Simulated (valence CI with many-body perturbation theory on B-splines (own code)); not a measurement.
Questions on Md60+

Level of theory: relativistic CI+MBPT: five valence electrons over a frozen Dirac-Fock core [Kr], a basis of 7 s, 7 p, 8 d, 6 f, 4 g, 1 h functions for each j, with the one-electron correlation potential Σ1, the two-electron term Σ2, the three-electron term Σ3, Breit, model QED; selected CI, second order for the rest (own B-spline code, finite nucleus).

No measured spectrum was set against this ion. As an estimate, large intervals hold to a few tenths of a per cent, small ones and those within an open d or f shell to about a per cent. The list stops below the first excitations out of the core. Only levels of the ground parity were solved; by the run's estimate the other parity begins above the list, which can be wrong where configurations are misplaced.

Levels are named by their leading jj configuration (3d3/2^4 stands for four electrons in 3d with j = 3/2), which in mixed levels can hold well under half, so a name can repeat and another be missing.

Rates and lifetimes use the calculated energies. Strong lines usually hold to 10 to 20 %, long lifetimes can be off by a factor of two.

(1) What is the ground level?

(2) How well does LS coupling describe the low levels?

(3) What is the ionisation energy?

Answers

(1) (4d3/2^4 4d5/2) J=5/2, composition 28 % 4d5 2D + 22 % 4d5 4P + 20 % 4d5 2F, g = 1.224.

(2) Among the lowest 20 levels the leading LS term, summed over configurations, holds 50 % on average. For single configurations the figures are 49 % in LS and 99 % in jj coupling. Terms mix most in the J = 5/2 level at 0 cm⁻¹, where the leading one holds 28 %.

(3) 3928.3 eV; NIST lists 3926 ± 10 eV (theoretical).

The run behind this took 2.7 min of wall time on one thread of Intel Xeon 6975P-C (Granite Rapids). The host was shared with other jobs.
